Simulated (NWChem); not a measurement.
|  | SMILES | formula | geometry optimised at |
|---|---|---|---|
| A | [AlH2][Cl] | AlH2Cl | PBE0/def2-SVP |
| B | NB(O)F | BNH3OF | PBE0/def2-SVP |
| C | BCl | BH2Cl | PBE0/def2-SVP |
| D | [NH2][Ga]([OH])[F] | GaNH3OF | PBE0/def2-SVP |

**Question.** Rank by vertical ionisation energy (ΔSCF), lowest first, as NWChem gives it at PBE0/def2-SVP. Flexible species stand in one conformer each, which need not be the lowest.

**Answer.** D (10.09 eV), B (10.37 eV), A (10.88 eV), C (11.31 eV)
